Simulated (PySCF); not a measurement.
PySCF input file for C2H7NSi2, SMILES N#CC[SiH2][SiH3], B3LYP/def2-TZVP. The structure is a stationary point at B3LYP-D3(BJ)/def2-SVP. This is a generated structure with no PubChem entry under its InChIKey; it may be hypothetical. One conformer was computed; it need not be the lowest.

```python
import numpy as np
from pyscf import gto, scf, dft, lo
from pyscf.data import radii
from pyscf.prop.polarizability import rks as pol

mol = gto.M(
    atom='''
    N     2.27706614   -1.31419074    0.81380056
    C     1.71766458   -0.30025174    0.87751677
    C     0.96569405    0.94348348    0.90258350
    Si   -0.29391425    1.05100061   -0.54843483
    Si   -1.67556168   -0.85070648   -0.54456624
    H     1.65617863    1.80139214    0.85000413
    H     0.41593583    1.02244523    1.85525117
    H    -1.08296413    2.30156625   -0.34382725
    H     0.46856815    1.16344059   -1.82454588
    H    -2.28635067   -1.00477533    0.80909141
    H    -2.76308312   -0.68407914   -1.55255112
    H    -0.87523644   -2.06416262   -0.86861313
    ''',
    basis='def2-TZVP',
    charge=0,
    spin=0,
    max_memory=1600,
    verbose=4,
)
mf = dft.RKS(mol, xc='b3lyp').density_fit(auxbasis='def2-universal-jkfit')
mf.grids.level = 3
mf.conv_tol = 1e-10
mf.max_cycle = 100
mf.kernel()
mf.analyze()

# [left out here: the lines that compute and print the populations, bond orders and multipoles]
```

Program output:

```
PySCF version 2.14.0

[INPUT] verbose = 4
[INPUT] num. atoms = 12
[INPUT] num. electrons = 54
[INPUT] charge = 0
[INPUT] spin (= nelec alpha-beta = 2S) = 0
[INPUT] symmetry False subgroup None
[INPUT] Mole.unit = angstrom
[INPUT] Symbol           X                Y                Z      unit          X                Y                Z       unit  Magmom
[INPUT]  1 N      2.277066140000  -1.314190740000   0.813800560000 AA    4.303031372121  -2.483460574039   1.537860178418 Bohr   0.0
[INPUT]  2 C      1.717664580000  -0.300251740000   0.877516770000 AA    3.245915630066  -0.567393557024   1.658266365013 Bohr   0.0
[INPUT]  3 C      0.965694050000   0.943483480000   0.902583500000 AA    1.824897274622   1.782925380252   1.705635619551 Bohr   0.0
[INPUT]  4 Si    -0.293914250000   1.051000610000  -0.548434830000 AA   -0.555417436607   1.986103309651  -1.036391625872 Bohr   0.0
[INPUT]  5 Si    -1.675561680000  -0.850706480000  -0.544566240000 AA   -3.166352680016  -1.607602259593  -1.029081050284 Bohr   0.0
[INPUT]  6 H      1.656178630000   1.801392140000   0.850004130000 AA    3.129724024057   3.404137787544   1.606275010449 Bohr   0.0
[INPUT]  7 H      0.415935830000   1.022445230000   1.855251170000 AA    0.786004804094   1.932141462068   3.505916603579 Bohr   0.0
[INPUT]  8 H     -1.082964130000   2.301566250000  -0.343827250000 AA   -2.046505608428   4.349329870042  -0.649739336662 Bohr   0.0
[INPUT]  9 H      0.468568150000   1.163440590000  -1.824545880000 AA    0.885465474194   2.198584077302  -3.447892014904 Bohr   0.0
[INPUT] 10 H     -2.286350670000  -1.004775330000   0.809091410000 AA   -4.320576591016  -1.898750190419   1.528961174638 Bohr   0.0
[INPUT] 11 H     -2.763083120000  -0.684079140000  -1.552551120000 AA   -5.221470356209  -1.292722222128  -2.933896411187 Bohr   0.0
[INPUT] 12 H     -0.875236440000  -2.064162620000  -0.868613130000 AA   -1.653957165839  -3.900702028365  -1.641440923901 Bohr   0.0

nuclear repulsion = 247.841919950032
[...]
MO #172 energy= 3.24361016879482   occ= 0
MO #173 energy= 3.26070293287313   occ= 0
MO #174 energy= 3.29035824453784   occ= 0
MO #175 energy= 3.30478523805429   occ= 0
MO #176 energy= 3.42297990351715   occ= 0
MO #177 energy= 3.47220657011823   occ= 0
MO #178 energy= 3.56821560759223   occ= 0
MO #179 energy= 3.62220217325545   occ= 0
MO #180 energy= 3.69107007232988   occ= 0
MO #181 energy= 3.88007936986109   occ= 0
MO #182 energy= 3.96757678341454   occ= 0
MO #183 energy= 3.97418874727275   occ= 0
MO #184 energy= 4.01849036446742   occ= 0
MO #185 energy= 4.19582351461785   occ= 0
MO #186 energy= 4.37109116916932   occ= 0
MO #187 energy= 4.42110307804407   occ= 0
MO #188 energy= 4.53060753071243   occ= 0
MO #189 energy= 4.54427529181593   occ= 0
MO #190 energy= 4.65916150518483   occ= 0
MO #191 energy= 4.67795819254273   occ= 0
MO #192 energy= 4.87449344501209   occ= 0
MO #193 energy= 5.15112118430393   occ= 0
MO #194 energy= 5.17675730862243   occ= 0
MO #195 energy= 5.57212706466374   occ= 0
MO #196 energy= 5.69249719027265   occ= 0
MO #197 energy= 5.71038072636332   occ= 0
MO #198 energy= 6.01414702953095   occ= 0
MO #199 energy= 6.14032740313735   occ= 0
MO #200 energy= 6.1593570645807    occ= 0
MO #201 energy= 6.17720265333808   occ= 0
MO #202 energy= 6.21674809070495   occ= 0
MO #203 energy= 6.35299470306707   occ= 0
MO #204 energy= 6.44319399689932   occ= 0
MO #205 energy= 10.5632058569689   occ= 0
MO #206 energy= 10.9082661127159   occ= 0
MO #207 energy= 22.3277630961793   occ= 0
MO #208 energy= 23.2477938039697   occ= 0
MO #209 energy= 32.0991473666544   occ= 0
 ** Mulliken pop on meta-lowdin orthogonal AOs  **
 ** Mulliken pop  **
pop of  0 N 1s            1.99991
pop of  0 N 2s            1.56785
pop of  0 N 3s            0.01675
pop of  0 N 4s            0.00045
pop of  0 N 5s            0.00011
pop of  0 N 2px           1.17230
pop of  0 N 2py           1.37154
pop of  0 N 2pz           1.09160
pop of  0 N 3px           0.00097
pop of  0 N 3py           0.00176
pop of  0 N 3pz           0.00076
pop of  0 N 4px           0.00061
pop of  0 N 4py           0.00115
pop of  0 N 4pz           0.00025
pop of  0 N 3dxy          0.00621
pop of  0 N 3dyz          0.00205
pop of  0 N 3dz^2         0.00253
pop of  0 N 3dxz          0.00065
pop of  0 N 3dx2-y2       0.00404
pop of  0 N 4dxy          0.00022
pop of  0 N 4dyz          0.00002
pop of  0 N 4dz^2         0.00010
pop of  0 N 4dxz          0.00000
pop of  0 N 4dx2-y2       0.00009
pop of  0 N 4f-3          0.00009
pop of  0 N 4f-2          0.00005
pop of  0 N 4f-1          0.00030
pop of  0 N 4f+0          0.00004
pop of  0 N 4f+1          0.00010
pop of  0 N 4f+2          0.00002
pop of  0 N 4f+3          0.00066
pop of  1 C 1s            1.99988
pop of  1 C 2s            0.94131
pop of  1 C 3s            0.01042
pop of  1 C 4s            0.00089
pop of  1 C 5s            0.00022
pop of  1 C 2px           0.96484
pop of  1 C 2py           0.99857
pop of  1 C 2pz           0.94673
pop of  1 C 3px           0.00504
pop of  1 C 3py           0.01169
pop of  1 C 3pz           0.00235
pop of  1 C 4px           0.00047
pop of  1 C 4py           0.00065
pop of  1 C 4pz           0.00040
pop of  1 C 3dxy          0.00202
pop of  1 C 3dyz          0.00125
pop of  1 C 3dz^2         0.00075
pop of  1 C 3dxz          0.00047
pop of  1 C 3dx2-y2       0.00146
pop of  1 C 4dxy          0.00018
pop of  1 C 4dyz          0.00030
pop of  1 C 4dz^2         0.00007
pop of  1 C 4dxz          0.00014
pop of  1 C 4dx2-y2       0.00038
pop of  1 C 4f-3          0.00072
pop of  1 C 4f-2          0.00039
pop of  1 C 4f-1          0.00110
pop of  1 C 4f+0          0.00030
pop of  1 C 4f+1          0.00037
pop of  1 C 4f+2          0.00013
pop of  1 C 4f+3          0.00240
pop of  2 C 1s            1.99988
pop of  2 C 2s            1.03986
pop of  2 C 3s            0.00195
pop of  2 C 4s            0.00269
pop of  2 C 5s            0.00026
pop of  2 C 2px           1.14257
pop of  2 C 2py           1.04433
pop of  2 C 2pz           1.19115
pop of  2 C 3px           0.00219
pop of  2 C 3py           0.00285
pop of  2 C 3pz           0.00187
pop of  2 C 4px           0.00094
pop of  2 C 4py           0.00180
pop of  2 C 4pz           0.00058
pop of  2 C 3dxy          0.00134
pop of  2 C 3dyz          0.00032
pop of  2 C 3dz^2         0.00090
pop of  2 C 3dxz          0.00126
pop of  2 C 3dx2-y2       0.00067
pop of  2 C 4dxy          0.00031
pop of  2 C 4dyz          0.00016
pop of  2 C 4dz^2         0.00034
pop of  2 C 4dxz          0.00024
pop of  2 C 4dx2-y2       0.00014
pop of  2 C 4f-3          0.00013
pop of  2 C 4f-2          0.00006
pop of  2 C 4f-1          0.00006
pop of  2 C 4f+0          0.00010
pop of  2 C 4f+1          0.00121
pop of  2 C 4f+2          0.00004
pop of  2 C 4f+3          0.00079
pop of  3 Si 1s           1.99999
pop of  3 Si 2s           1.99964
pop of  3 Si 3s           1.10042
pop of  3 Si 4s           0.00280
pop of  3 Si 5s           0.00023
pop of  3 Si 2px          1.99984
pop of  3 Si 2py          1.99985
pop of  3 Si 2pz          1.99984
pop of  3 Si 3px          0.78279
pop of  3 Si 3py          0.88132
pop of  3 Si 3pz          0.74816
pop of  3 Si 4px          0.00740
pop of  3 Si 4py          0.00739
pop of  3 Si 4pz          0.00712
pop of  3 Si 5px          0.00055
pop of  3 Si 5py          0.00032
pop of  3 Si 5pz          0.00072
pop of  3 Si 6px          0.00007
pop of  3 Si 6py          0.00005
pop of  3 Si 6pz          0.00009
pop of  3 Si 3dxy         0.00938
pop of  3 Si 3dyz         0.00107
pop of  3 Si 3dz^2        0.00699
pop of  3 Si 3dxz         0.00695
pop of  3 Si 3dx2-y2      0.00202
pop of  3 Si 4dxy         0.00189
pop of  3 Si 4dyz         0.00060
pop of  3 Si 4dz^2        0.00181
pop of  3 Si 4dxz         0.00202
pop of  3 Si 4dx2-y2      0.00105
pop of  3 Si 4f-3         0.00011
pop of  3 Si 4f-2         0.00015
pop of  3 Si 4f-1         0.00011
pop of  3 Si 4f+0         0.00014
pop of  3 Si 4f+1         0.00130
pop of  3 Si 4f+2         0.00012
pop of  3 Si 4f+3         0.00113
pop of  4 Si 1s           1.99999
pop of  4 Si 2s           1.99963
pop of  4 Si 3s           1.11863
pop of  4 Si 4s           0.00319
pop of  4 Si 5s           0.00021
pop of  4 Si 2px          1.99984
pop of  4 Si 2py          1.99984
pop of  4 Si 2pz          1.99984
pop of  4 Si 3px          0.85779
pop of  4 Si 3py          0.87339
pop of  4 Si 3pz          0.84413
pop of  4 Si 4px          0.00809
pop of  4 Si 4py          0.00862
pop of  4 Si 4pz          0.00810
pop of  4 Si 5px          0.00045
pop of  4 Si 5py          0.00024
pop of  4 Si 5pz          0.00051
pop of  4 Si 6px          0.00006
pop of  4 Si 6py          0.00004
pop of  4 Si 6pz          0.00007
pop of  4 Si 3dxy         0.00969
pop of  4 Si 3dyz         0.00117
pop of  4 Si 3dz^2        0.00781
pop of  4 Si 3dxz         0.00642
pop of  4 Si 3dx2-y2      0.00149
pop of  4 Si 4dxy         0.00128
pop of  4 Si 4dyz         0.00059
pop of  4 Si 4dz^2        0.00111
pop of  4 Si 4dxz         0.00221
pop of  4 Si 4dx2-y2      0.00136
pop of  4 Si 4f-3         0.00011
pop of  4 Si 4f-2         0.00019
pop of  4 Si 4f-1         0.00009
pop of  4 Si 4f+0         0.00034
pop of  4 Si 4f+1         0.00116
pop of  4 Si 4f+2         0.00009
pop of  4 Si 4f+3         0.00118
pop of  5 H 1s            0.83640
pop of  5 H 2s            0.00476
pop of  5 H 3s            0.00281
pop of  5 H 2px           0.00028
pop of  5 H 2py           0.00044
pop of  5 H 2pz           0.00008
pop of  6 H 1s            0.83831
pop of  6 H 2s            0.00466
pop of  6 H 3s            0.00281
pop of  6 H 2px           0.00021
pop of  6 H 2py           0.00006
pop of  6 H 2pz           0.00053
pop of  7 H 1s            1.08112
pop of  7 H 2s            0.00310
pop of  7 H 3s            0.00046
pop of  7 H 2px           0.00099
pop of  7 H 2py           0.00250
pop of  7 H 2pz           0.00009
pop of  8 H 1s            1.07539
pop of  8 H 2s            0.00332
pop of  8 H 3s            0.00045
pop of  8 H 2px           0.00100
pop of  8 H 2py           0.00004
pop of  8 H 2pz           0.00259
pop of  9 H 1s            1.07326
pop of  9 H 2s            0.00298
pop of  9 H 3s            0.00049
pop of  9 H 2px           0.00064
pop of  9 H 2py           0.00007
pop of  9 H 2pz           0.00291
pop of  10 H 1s           1.06979
pop of  10 H 2s           0.00304
pop of  10 H 3s           0.00044
pop of  10 H 2px          0.00194
pop of  10 H 2py          0.00004
pop of  10 H 2pz          0.00163
pop of  11 H 1s           1.05801
pop of  11 H 2s           0.00367
pop of  11 H 3s           0.00044
pop of  11 H 2px          0.00109
pop of  11 H 2py          0.00249
pop of  11 H 2pz          0.00018
 [note: PySCF takes these on meta-Lowdin orbitals]
 ** Mulliken atomic charges  **
charge of    0N =     -0.24319
charge of    1C =      0.10410
charge of    2C =     -0.44101
charge of    3Si =      0.42456
charge of    4Si =      0.24105
charge of    5H =      0.15523
charge of    6H =      0.15343
charge of    7H =     -0.08827
charge of    8H =     -0.08279
charge of    9H =     -0.08034
charge of   10H =     -0.07688
charge of   11H =     -0.06589
Dipole moment(X, Y, Z, Debye): -2.13007,  3.19404,  0.04571
Mulliken charges [-0.0136 -0.2001 -0.2585  0.2169  0.1153  0.1504  0.1521 -0.039  -0.0298
 -0.0411 -0.0394 -0.0132] spin [0. 0. 0. 0. 0. 0. 0. 0. 0. 0. 0. 0.]
lowdin charges [ 0.0458 -0.2367 -0.3623  0.2206  0.1488  0.1661  0.1674 -0.0273 -0.024
 -0.0357 -0.0354 -0.0273] spin [0. 0. 0. 0. 0. 0. 0. 0. 0. 0. 0. 0.]
meta_lowdin charges [-0.2432  0.1041 -0.441   0.4246  0.241   0.1552  0.1534 -0.0883 -0.0828
 -0.0803 -0.0769 -0.0659] spin [0. 0. 0. 0. 0. 0. 0. 0. 0. 0. 0. 0.]
IAO charges [-0.2661  0.1387 -0.5592  0.5225  0.3306  0.1853  0.1834 -0.1161 -0.1096
 -0.1097 -0.1055 -0.0943] spin [0. 0. 0. 0. 0. 0. 0. 0. 0. 0. 0. 0.]
bond order N1-C2: Mayer 3.065, Wiberg (Lowdin) 3.311
bond order N1-C3: Mayer 0.020, Wiberg (Lowdin) 0.240
bond order C2-C3: Mayer 1.001, Wiberg (Lowdin) 1.376
bond order C2-Si4: Mayer 0.026, Wiberg (Lowdin) 0.184
bond order C3-Si4: Mayer 0.897, Wiberg (Lowdin) 1.065
bond order Si4-Si5: Mayer 0.950, Wiberg (Lowdin) 1.138
bond order C3-H6: Mayer 0.926, Wiberg (Lowdin) 0.820
bond order C3-H7: Mayer 0.929, Wiberg (Lowdin) 0.819
bond order Si4-H8: Mayer 0.938, Wiberg (Lowdin) 0.920
bond order Si4-H9: Mayer 0.940, Wiberg (Lowdin) 0.924
bond order Si5-H10: Mayer 0.939, Wiberg (Lowdin) 0.959
bond order Si5-H11: Mayer 0.944, Wiberg (Lowdin) 0.960
bond order Si5-H12: Mayer 0.945, Wiberg (Lowdin) 0.960
dipole / D [-2.1301  3.194   0.0457] traceless quadrupole (Buckingham) / D A [[-5.9128 10.6873 -2.1036]
 [10.6873  0.3154  4.8397]
 [-2.1036  4.8397  5.5974]]
ESP charges [-0.486   0.4127 -0.47    0.3821  0.0572  0.1821  0.1783 -0.1001 -0.0823
 -0.029  -0.0388 -0.0062]
Isotropic polarizability 83.3406874205
Polarizability anisotropy 16.9414140702
 [note: both in bohr^3. PySCF forms this anisotropy from the diagonal elements only, so it depends on the molecule's orientation; the off-diagonal elements (xz = 6.37) make the rotationally invariant anisotropy larger]
```

Self-consistency was reached.

Cost: about 80 core-seconds (a rough figure).
